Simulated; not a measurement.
Ds I, 110 electrons, occupied as [Rn] 5f14 6d9 7s1 (a chosen configuration; the ground configuration is not known).

Method: Dirac Kohn-Sham, PBE, spin-unpolarised, spherical densities, finite nucleus; open shells fill j = l - 1/2 first; Fermi nuclear charge, rms radius 6.05 fm (estimated from 0.836 A^(1/3) + 0.57 fm); computed with a radial shooting solver on a logarithmic mesh with Libxc functionals.

Energy parts (eV):
part                       energy
total                 -1226197.97
kinetic                1715054.82
electron-nucleus      -3363402.43
Hartree                 440588.48
exchange-correlation    -18438.85

Orbitals (lengths in bohr, moments of r in powers of bohr):
| orbital | occ. | eigenvalue (eV) | <r> | small-component weight |
|---|---|---|---|---|
| 1s1/2 | 2 | -182191.0 | 0.01017 | 1.96e-01 |
| 2s1/2 | 2 | -36678.80 | 0.04172 | 4.83e-02 |
| 2p1/2 | 2 | -35721.31 | 0.03253 | 4.89e-02 |
| 2p3/2 | 4 | -25936.93 | 0.04556 | 3.74e-02 |
| 3s1/2 | 2 | -9767.789 | 0.1103 | 1.69e-02 |
| 3p1/2 | 2 | -9297.675 | 0.1021 | 1.70e-02 |
| 3p3/2 | 4 | -6942.687 | 0.1253 | 1.36e-02 |
| 3d3/2 | 4 | -6200.923 | 0.1069 | 1.35e-02 |
| 3d5/2 | 6 | -5789.077 | 0.1133 | 1.28e-02 |
| 4s1/2 | 2 | -2752.785 | 0.2368 | 6.56e-03 |
| 4p1/2 | 2 | -2523.446 | 0.2324 | 6.49e-03 |
| 4p3/2 | 4 | -1857.796 | 0.2750 | 5.17e-03 |
| 4d3/2 | 4 | -1499.223 | 0.2666 | 4.94e-03 |
| 4d5/2 | 6 | -1389.574 | 0.2781 | 4.67e-03 |
| 4f5/2 | 6 | -918.4241 | 0.2577 | 4.31e-03 |
| 4f7/2 | 8 | -886.4244 | 0.2630 | 4.20e-03 |
| 5s1/2 | 2 | -693.9827 | 0.4707 | 2.45e-03 |
| 5p1/2 | 2 | -592.5775 | 0.4791 | 2.34e-03 |
| 5p3/2 | 4 | -405.2723 | 0.5640 | 1.81e-03 |
| 5d3/2 | 4 | -257.1617 | 0.5996 | 1.57e-03 |
| 5d5/2 | 6 | -230.3537 | 0.6257 | 1.46e-03 |
| 5f5/2 | 6 | -57.7337 | 0.7449 | 1.02e-03 |
| 5f7/2 | 8 | -52.3783 | 0.7636 | 9.82e-04 |
| 6s1/2 | 2 | -116.8651 | 0.9785 | 6.96e-04 |
| 6p1/2 | 2 | -81.6396 | 1.052 | 6.01e-04 |
| 6p3/2 | 4 | -45.1879 | 1.299 | 3.97e-04 |
| 6d3/2 | 4 | -7.2085 | 1.841 | 1.98e-04 |
| 6d5/2 | 5 | -4.8124 | 2.036 | 1.63e-04 |
| 7s1/2 | 1 | -7.9831 | 2.660 | 8.84e-05 |

The highest occupied level is 6d5/2 at -4.812 eV. Summed over all electrons, <r^2> = 80.08 bohr^2, which gives a Langevin (diamagnetic) susceptibility term of -63.4 x 10^-6 cm^3/mol. The density falls to 0.001 e/bohr^3 at r = 4.45 bohr.

Run time: the calculation behind this needed 0.2 s (wall time) on one thread (processor not recorded).
